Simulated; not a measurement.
All-electron atom: Md VI in [Rn] 5f10.

Calculated with a radial shooting solver on a logarithmic mesh with Libxc functionals: scalar-relativistic Kohn-Sham, BLYP, spin-polarised, spherical densities, finite nucleus; open shells are filled with parallel spins first (spin-orbit coupling, left out, can overturn this in heavy ions); Fermi nuclear charge, rms radius 5.89 fm (estimated from 0.836 A^(1/3) + 0.57 fm).

Energy parts (eV):
part                       energy
total                  -968841.81
kinetic                1190454.84
electron-nucleus      -2493322.49
Hartree                 349256.51
exchange-correlation    -15230.67

Orbitals (lengths in bohr, moments of r in powers of bohr):
orbital	occ.	eigenvalue (eV)	<1/r>	<r^4>
1s down	1	-146289.9	146.7	1.170e-07
1s up	1	-146289.9	146.7	1.170e-07
2s up	1	-28441.88	34.66	0.00001524
2s down	1	-28441.85	34.66	0.00001524
2p up	3	-22769.55	27.27	0.00001546
2p down	3	-22769.53	27.27	0.00001546
3s up	1	-7439.611	12.64	0.0005362
3s down	1	-7438.934	12.64	0.0005362
3p up	3	-5897.748	10.60	0.0006936
3p down	3	-5897.022	10.60	0.0006935
3d up	5	-4747.713	9.713	0.0005439
3d down	5	-4747.135	9.713	0.0005438
4s up	1	-2043.485	5.543	0.01034
4s down	1	-2043.053	5.542	0.01034
4p up	3	-1541.752	4.740	0.01517
4p down	3	-1541.395	4.740	0.01517
4d up	5	-1103.605	4.273	0.01860
4d down	5	-1103.203	4.273	0.01858
4f up	7	-663.5112	3.934	0.01865
4f down	7	-662.8668	3.934	0.01861
5s up	1	-524.6669	2.574	0.1658
5s down	1	-522.6742	2.579	0.1649
5p up	3	-362.9675	2.182	0.2818
5p down	3	-360.4691	2.186	0.2806
5d up	5	-211.5659	1.842	0.5244
5d down	5	-208.7668	1.845	0.5245
6s up	1	-125.6900	1.130	3.401
6s down	1	-123.5219	1.123	3.483
6p up	3	-84.6929	0.9009	7.699
6p down	3	-83.1896	0.8915	7.979
5f up	7	-71.9906	1.352	2.165
5f down	3	-69.3287	1.344	2.291

The highest occupied level is 5f down at -69.329 eV. The spin density at the nucleus is -17.83 e/bohr^3 (1s 0.04, 2s -3.82, 3s -26.22, 4s 24.48, 5s -81.74, 6s 69.43). Spin moment in Bohr magnetons: 4.

Cost: the calculation behind this needed 0.36 s (wall time) on one thread (processor not recorded).
